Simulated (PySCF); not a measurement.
Single point on the SiS⁺ doublet. From the default guess the SCF converges to the ²Σ⁺ state (A1, hole in a σ orbital). The competing ²Π state (hole in a π orbital) was not tried in this run, so the result should not be taken as the ground state.

PySCF input (TPSSh/def2-TZVPD):

```python
from pyscf import gto, scf, dft

mol = gto.M(
    atom='''
    Si   -0.00000000   -0.00000000   -1.11076541
    S     0.00000000    0.00000000    0.97191974
    ''',
    basis='def2-tzvpd',
    charge=1,
    spin=1,
    symmetry='C2v',
    verbose=4,
)

mf = dft.UKS(mol, xc='tpssh').density_fit(auxbasis='def2-universal-jkfit')
mf.grids.level = 3
mf.conv_tol = 1e-9
mf.max_cycle = 100
mf.max_memory = 1500
mf.kernel()
if not mf.converged:
    mf = mf.newton()
    mf.kernel(mf.make_rdm1())
mf.analyze()
```

Output:

```
PySCF version 2.14.0

[INPUT] verbose = 4
[INPUT] num. atoms = 2
[INPUT] num. electrons = 29
[INPUT] charge = 1
[INPUT] spin (= nelec alpha-beta = 2S) = 1
[INPUT] symmetry C2v subgroup None
[INPUT] Mole.unit = angstrom
[INPUT] Symbol           X                Y                Z      unit          X                Y                Z       unit  Magmom
[INPUT]  1 Si     0.000000000000   0.000000000000  -1.110765410000 AA    0.000000000000   0.000000000000  -2.099042413540 Bohr   0.0
[INPUT]  2 S      0.000000000000   0.000000000000   0.971919740000 AA    0.000000000000   0.000000000000   1.836662123658 Bohr   0.0

nuclear repulsion = 56.9148415189305
point group symmetry = Coov, use subgroup C2v
symmetry origin: [0.00000000e+00 0.00000000e+00 6.29908712e-09]
symmetry axis x: [1. 0. 0.]
symmetry axis y: [0. 1. 0.]
symmetry axis z: [0. 0. 1.]
num. orbitals of irrep A1 = 39
num. orbitals of irrep A2 = 8
num. orbitals of irrep B1 = 21
num. orbitals of irrep B2 = 21
number of shells = 31
number of NR pGTOs = 141
number of NR cGTOs = 89
basis = def2-tzvpd
ecp = {}

******** <class 'pyscf.df.df_jk.DFSymAdaptedUKS'> ********
method = DFSymAdaptedUKS
initial guess = minao
damping factor = 0
level_shift factor = 0
DIIS = <class 'pyscf.scf.diis.CDIIS'>
diis_start_cycle = 1
diis_space = 8
diis_damp = 0
SCF conv_tol = 1e-09
SCF conv_tol_grad = None
SCF max_cycles = 100
direct_scf = False
number electrons alpha = 15  beta = 14
XC library pyscf.dft.libxc version 7.1.2
    S. Lehtola, C. Steigemann, M. J. T. Oliveira, and M. A. L. Marques,  SoftwareX 7, 1–5 (2018)
XC functionals = tpssh
    V. N. Staroverov, G. E. Scuseria, J. Tao, and J. P. Perdew,  J. Chem. Phys. 119, 12129 (2003)
radial grids:
    Treutler-Ahlrichs [JCP 102, 346 (1995); DOI:10.1063/1.469408] (M4) radial grids

becke partition: Becke, JCP 88, 2547 (1988); DOI:10.1063/1.454033
pruning grids: <function nwchem_prune>
grids dens level: 3
symmetrized grids: C2v
atomic radii adjust function: <function treutler_atomic_radii_adjust>
small_rho_cutoff = 0
Freeze 0 electrons in irreps []
    29 free electrons in irreps A1 A2 B1 B2
Set gradient conv threshold to 3.16228e-05
tot grids = 38064
[...]
beta  HOMO (B2) = -0.519834098648015  LUMO (A1) = -0.484088002611717
  HOMO = -0.519834098648  LUMO = -0.484088002612  gap/eV = 0.97270
Extra cycle  E= -687.351251313822  delta_E= 6.14e-12  |g|= 3.5e-06  |ddm|= 5.64e-06
converged SCF energy = -687.351251313822  <S^2> = 0.76099892  2S+1 = 2.0109688
**** SCF Summaries ****
Total Energy =                        -687.351251313821990
Nuclear Repulsion Energy =              56.914841518930515
One-electron Energy =                -1055.789867236598411
Two-electron Energy =                  311.523774403845891
Two-electron Coulomb Energy =          357.763104973454801
DFT Exchange-Correlation Energy =      -46.239330569608939
HOMO-LUMO gap [eV] =                     0.972700817951711
Wave-function symmetry = A1
alpha occupancy for each irrep:     A1   A2   B1   B2
                                     9    0    3    3
beta  occupancy for each irrep:     A1   A2   B1   B2
                                     8    0    3    3
**** MO energy ****
alpha MO #1 (A1 #1), energy= -89.0100522398522 occ= 1
alpha MO #2 (A1 #2), energy= -66.368205834027 occ= 1
alpha MO #3 (A1 #3), energy= -8.15056562559975 occ= 1
alpha MO #4 (A1 #4), energy= -6.10587354396403 occ= 1
alpha MO #5 (B1 #1), energy= -6.09397024677163 occ= 1
alpha MO #6 (B2 #1), energy= -6.09397024677164 occ= 1
alpha MO #7 (A1 #5), energy= -5.58614532656816 occ= 1
alpha MO #8 (B1 #2), energy= -3.93357363506912 occ= 1
alpha MO #9 (B2 #2), energy= -3.93357363506912 occ= 1
alpha MO #10 (A1 #6), energy= -3.93347590249167 occ= 1
alpha MO #11 (A1 #7), energy= -0.954168852814846 occ= 1
alpha MO #12 (A1 #8), energy= -0.718172729934903 occ= 1
alpha MO #13 (A1 #9), energy= -0.574821746333882 occ= 1
alpha MO #14 (B1 #3), energy= -0.525115653421331 occ= 1
alpha MO #15 (B2 #3), energy= -0.525115653421329 occ= 1
alpha MO #16 (B1 #4), energy= -0.373120236009036 occ= 0
alpha MO #17 (B2 #4), energy= -0.373120236009036 occ= 0
alpha MO #18 (A1 #10), energy= -0.24578734722034 occ= 0
alpha MO #19 (A1 #11), energy= -0.155764284175593 occ= 0
alpha MO #20 (A1 #12), energy= -0.119522511812075 occ= 0
alpha MO #21 (A2 #1), energy= -0.119522246845881 occ= 0
alpha MO #22 (B1 #5), energy= -0.111781641541798 occ= 0
alpha MO #23 (B2 #5), energy= -0.111781641541798 occ= 0
alpha MO #24 (A1 #13), energy= -0.0963631385807892 occ= 0
alpha MO #25 (A1 #14), energy= -0.0920900159443595 occ= 0
alpha MO #26 (B1 #6), energy= -0.0815516779535201 occ= 0
alpha MO #27 (B2 #6), energy= -0.0815516779535166 occ= 0
alpha MO #28 (B1 #7), energy= -0.0155793450461506 occ= 0
alpha MO #29 (B2 #7), energy= -0.0155793450461523 occ= 0
alpha MO #30 (A2 #2), energy= -0.0038781344008284 occ= 0
alpha MO #31 (A1 #15), energy= -0.00387800648674091 occ= 0
alpha MO #32 (A1 #16), energy= 0.00197362957459067 occ= 0
alpha MO #33 (A1 #17), energy= 0.0262378868106445 occ= 0
alpha MO #34 (B1 #8), energy= 0.0697122454011527 occ= 0
alpha MO #35 (B2 #8), energy= 0.0697122454011474 occ= 0
alpha MO #36 (A1 #18), energy= 0.0820880910081385 occ= 0
alpha MO #37 (A2 #3), energy= 0.0820885966647676 occ= 0
alpha MO #38 (A1 #19), energy= 0.11832667532623 occ= 0
alpha MO #39 (B1 #9), energy= 0.136389582569468 occ= 0
alpha MO #40 (B2 #9), energy= 0.136389582569462 occ= 0
alpha MO #41 (A1 #20), energy= 0.159864708198569 occ= 0
alpha MO #42 (A1 #21), energy= 0.223194619046797 occ= 0
alpha MO #43 (B1 #10), energy= 0.271559905481974 occ= 0
alpha MO #44 (B2 #10), energy= 0.271559905481965 occ= 0
alpha MO #45 (A2 #4), energy= 0.280368615649409 occ= 0
alpha MO #46 (A1 #22), energy= 0.280370204758899 occ= 0
alpha MO #47 (B1 #11), energy= 0.312708529326205 occ= 0
alpha MO #48 (B2 #11), energy= 0.312708529326201 occ= 0
alpha MO #49 (A1 #23), energy= 0.355529327717658 occ= 0
alpha MO #50 (A1 #24), energy= 0.400216069012011 occ= 0
alpha MO #51 (A1 #25), energy= 0.719156519892658 occ= 0
alpha MO #52 (B1 #12), energy= 0.720378146616425 occ= 0
alpha MO #53 (B2 #12), energy= 0.720378146616423 occ= 0
alpha MO #54 (A1 #26), energy= 0.721412264169867 occ= 0
alpha MO #55 (A2 #5), energy= 0.721412303489269 occ= 0
alpha MO #56 (B1 #13), energy= 0.757906542959491 occ= 0
alpha MO #57 (B2 #13), energy= 0.757906542959486 occ= 0
alpha MO #58 (A1 #27), energy= 0.770160091687732 occ= 0
alpha MO #59 (A2 #6), energy= 0.770166095970288 occ= 0
alpha MO #60 (A1 #28), energy= 0.813596373916948 occ= 0
alpha MO #61 (B1 #14), energy= 0.922086276662166 occ= 0
alpha MO #62 (B2 #14), energy= 0.922086276662159 occ= 0
alpha MO #63 (A1 #29), energy= 0.975624196687086 occ= 0
alpha MO #64 (B1 #15), energy= 1.03376792295892 occ= 0
alpha MO #65 (B2 #15), energy= 1.03376792295893 occ= 0
alpha MO #66 (A1 #30), energy= 1.35071339063052 occ= 0
alpha MO #67 (A2 #7), energy= 1.36697189212097 occ= 0
alpha MO #68 (A1 #31), energy= 1.36698725886762 occ= 0
alpha MO #69 (B1 #16), energy= 1.367339949032 occ= 0
alpha MO #70 (B2 #16), energy= 1.367339949032 occ= 0
alpha MO #71 (B1 #17), energy= 1.42066871549972 occ= 0
alpha MO #72 (B2 #17), energy= 1.42066871549971 occ= 0
alpha MO #73 (A1 #32), energy= 1.49253889878068 occ= 0
alpha MO #74 (A1 #33), energy= 1.50302623824762 occ= 0
alpha MO #75 (A2 #8), energy= 1.50303239839909 occ= 0
alpha MO #76 (B1 #18), energy= 1.67787854903467 occ= 0
alpha MO #77 (B2 #18), energy= 1.67787854903467 occ= 0
alpha MO #78 (A1 #34), energy= 1.73214140325749 occ= 0
alpha MO #79 (B1 #19), energy= 1.89784506326427 occ= 0
alpha MO #80 (B2 #19), energy= 1.89784506326427 occ= 0
alpha MO #81 (A1 #35), energy= 2.21406889567852 occ= 0
alpha MO #82 (B1 #20), energy= 5.68761017064108 occ= 0
alpha MO #83 (B2 #20), energy= 5.6876101706411 occ= 0
alpha MO #84 (A1 #36), energy= 5.95769801655998 occ= 0
alpha MO #85 (B1 #21), energy= 8.64111115548326 occ= 0
alpha MO #86 (B2 #21), energy= 8.64111115548323 occ= 0
alpha MO #87 (A1 #37), energy= 8.6992408190277 occ= 0
alpha MO #88 (A1 #38), energy= 9.75362998104864 occ= 0
alpha MO #89 (A1 #39), energy= 18.3127849333695 occ= 0
beta  MO #1 (A1 #1), energy= -89.0068721479919 occ= 1
beta  MO #2 (A1 #2), energy= -66.365450151723 occ= 1
beta  MO #3 (A1 #3), energy= -8.14787468548906 occ= 1
beta  MO #4 (A1 #4), energy= -6.09595166129022 occ= 1
beta  MO #5 (B1 #1), energy= -6.09251841642784 occ= 1
beta  MO #6 (B2 #1), energy= -6.09251841642783 occ= 1
beta  MO #7 (A1 #5), energy= -5.58313374125212 occ= 1
beta  MO #8 (B1 #2), energy= -3.93159944859778 occ= 1
beta  MO #9 (B2 #2), energy= -3.93159944859778 occ= 1
beta  MO #10 (A1 #6), energy= -3.92611300896207 occ= 1
beta  MO #11 (A1 #7), energy= -0.927197614813537 occ= 1
beta  MO #12 (A1 #8), energy= -0.677966412075843 occ= 1
beta  MO #13 (B1 #3), energy= -0.519834098648021 occ= 1
[...]
```
